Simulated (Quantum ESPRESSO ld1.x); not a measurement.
Values are calculated unless marked as measured or tabulated.
Coulomb parameter of the 5f shell of neutral thorium in the model configuration [Rn] 5f0.5 6d1.5 7s2, as a second difference U = [E(n + 0.25) + E(n - 0.25) - 2 E(n)] / (0.25)^2 with all orbitals relaxed. "Bare": the charge of the atom changes with n. "Screened": the 6d shell takes up the change at fixed total charge, which measures U(5f,5f) + U(6d,6d) - 2 U(5f,6d). Code: ld1.x of Quantum ESPRESSO 7.5. Model: Dirac Kohn-Sham, revPBE, spin-unpolarised, spherical densities, point nucleus; open shells are shared between the two j in proportion to 2j + 1.

case,configuration,E - E(n) (eV)
start,[Rn] 5f0.5 6d1.5 7s2,0.000
bare +0.25,[Rn] 5f0.75 6d1.5 7s2,-0.317
bare -0.25,[Rn] 5f0.25 6d1.5 7s2,0.864
screened +0.25,[Rn] 5f0.75 6d1.25 7s2,0.144
screened -0.25,[Rn] 5f0.25 6d1.75 7s2,-0.032

U(bare) = 8.753 eV, U(screened by 6d) = 1.796 eV. The step up makes a negative ion, whose loosely bound charge lowers the bare value.

Run times: 5 timed runs behind this took 0.88 to 1.1 s of wall time each (median 0.96 s), on one thread (processor not recorded).
